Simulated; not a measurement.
One geometry of Be(SMe)2 (C₂H₆BeS₂), several levels of theory.

```yaml
crystal:
  periodic: [false, false, false]
  atoms:
    - {symbol: Be, position_ang: [0.949315, 0.420117, 0.008698]}
    - {symbol: S, position_ang: [1.047460, 0.176650, 1.895242]}
    - {symbol: C, position_ang: [0.451419, -1.565308, 2.080689]}
    - {symbol: H, position_ang: [-0.502610, -1.735455, 1.548051]}
    - {symbol: H, position_ang: [0.286381, -1.730784, 3.162084]}
    - {symbol: H, position_ang: [1.213599, -2.282755, 1.723505]}
    - {symbol: S, position_ang: [0.863653, 0.668787, -1.877782]}
    - {symbol: C, position_ang: [-0.823242, 1.400795, -2.084090]}
    - {symbol: H, position_ang: [-1.598845, 0.806027, -1.566861]}
    - {symbol: H, position_ang: [-1.040322, 1.396841, -3.168939]}
    - {symbol: H, position_ang: [-0.846808, 2.445095, -1.720608]}
basis:
  gaussian: {orbitals: def2-TZVP, initial_orbitals: start.molden}
hamiltonian: {xc: lda}
scf: {omitted_lower_state_checks: [starts]}
output: {orbitals: {seedname: orbitals}}
```

The file start.molden holds the orbitals of an earlier run on this structure, at another level or in another basis.

```sh
$ dft run in.yaml --threads 2 --pin off --events-out ev --progress --plain --max-ram 4352MiB
```

Shortened log:

```
Functional definition: SPW92
  name "SPW92"
  cite "Dirac, Proc. Camb. Phil. Soc. 26, 376 (1930) doi:10.1017/S0305004100016108"
  cite "Slater, Phys. Rev. 81, 385 (1951) doi:10.1103/PhysRev.81.385"
  cite "Perdew & Wang, Phys. Rev. B 45, 13244 (1992) doi:10.1103/PhysRevB.45.13244"
  exchange = slater_x
  correlation = pw_c
these checks for a lower state are left out or cut short: starts
1287 factors; their error is unknown
mean field evaluation 1: about -24145.9084 eV, gradient 3.2e1 eV
mean field evaluation 2: about -24146.3417 eV, gradient 5.6e-1 eV
mean field evaluation 4: about -24146.3127 eV, gradient 3.6e-1 eV
mean field evaluation 8: about -24146.3129 eV, gradient 2.2e-5 eV
mean field -24146.31287742 eV, -887.3606312866 hartree, gradient 2.2e-5 eV, S^2 0.000000; 0 other end points of the search recorded, 0 dependent functions left out
reference -24146.31292236 eV, -887.3606329379 hartree; 27, 27 occupied and 164, 164 virtual orbitals, 1287 factors
Total energy: -24146.31292236 eV, -887.3606329379 hartree
Checks for a lower state left out: starts
```

Run time 1.6 s (2 threads of Arm Neoverse V2 on a shared host).

The first input with `hamiltonian: {xc: {name: CAM-B3LYP}, dispersion: d4}` (abridged; 4.2 s):

```
Functional definition: CAM-B3LYP
mean field -24246.30018807 eV, -891.0350971792 hartree, gradient 7.9e-6 eV, S^2 0.000000
Total energy: -24246.49112473 eV, -891.0421139720 hartree
Checks for a lower state left out: starts
```

As the first input, with `hamiltonian: {xc: {name: r2SCAN0}, dispersion: d4}` (abridged; 7 s):

```
Functional definition: r2SCAN0
mean field -24243.92486582 eV, -890.9478056962 hartree, gradient 1.1e-5 eV, S^2 0.000000
Total energy: -24243.99174650 eV, -890.9502635160 hartree
Checks for a lower state left out: starts
```

First input, but with `gaussian: {orbitals: def2-TZVPP, initial_orbitals: start.molden}`, `correlation: {method: ccsd_t}` and without the key `hamiltonian` (abridged; 11 min):

```
Functional definition: HF
mean field -24192.52149008 eV, -889.0587664804 hartree, gradient 2.8e-6 eV, S^2 0.000000
12 core orbitals not correlated: weight in the atoms' cores, before any rotation towards them, 1.000 or more for the frozen orbitals, at most 0.000 for the correlated occupied ones
second order -20.91809411 eV of doubles, -0.00000000 eV of singles
cycle   1  -21.98456775 eV  change    -1.1e0 eV  update   9.6e-2
cycle   2  -22.53025964 eV  change   -5.5e-1 eV  update   2.8e-2
cycle   3  -22.61435564 eV  change   -8.4e-2 eV  update   1.2e-2
cycle   4  -22.60840819 eV  change    5.9e-3 eV  update   3.3e-3
cycle   5  -22.60792343 eV  change    4.8e-4 eV  update   1.6e-3
cycle   6  -22.60786468 eV  change    5.9e-5 eV  update   5.1e-4
cycle   7  -22.60774893 eV  change    1.2e-4 eV  update   2.1e-4
cycle   8  -22.60775755 eV  change   -8.6e-6 eV  update   6.4e-5
cycle   9  -22.60775925 eV  change   -1.7e-6 eV  update   2.2e-5
perturbative correction -0.97069228 eV, -0.0356722833 hartree
Total energy: -24216.09994161 eV, -889.9252585920 hartree
Checks for a lower state left out: starts
```

First input, but with `gaussian: {orbitals: def2-TZVPD, initial_orbitals: start.molden}`, `hamiltonian: {xc: pbe0, dispersion: d4}` (abridged; 5.5 s):

```
Functional definition: PBE0
mean field -24236.56234379 eV, -890.6772380024 hartree, gradient 2.1e-5 eV, S^2 0.000000
Total energy: -24236.74867387 eV, -890.6840855063 hartree
Checks for a lower state left out: starts
```

First input, but with `gaussian: {orbitals: def2-TZVPD, initial_orbitals: start.molden}`, `hamiltonian: {xc: r2scan, dispersion: d4}` (abridged; 8 s):

```
Functional definition: r2SCAN
mean field -24244.38287437 eV, -890.9646372000 hartree, gradient 2.1e-5 eV, S^2 0.000000
Total energy: -24244.43947235 eV, -890.9667171375 hartree
Checks for a lower state left out: starts
```

First input, but with `hamiltonian: {xc: r2scan, dispersion: d4}` (abridged; 5.5 s):

```
Functional definition: r2SCAN
mean field -24244.34045842 eV, -890.9630784428 hartree, gradient 1.4e-5 eV, S^2 0.000000
Total energy: -24244.39704639 eV, -890.9651580122 hartree
Checks for a lower state left out: starts
```

Geometry: PBE-D4/def2-SVP.

Correlated methods freeze 12 core orbitals.
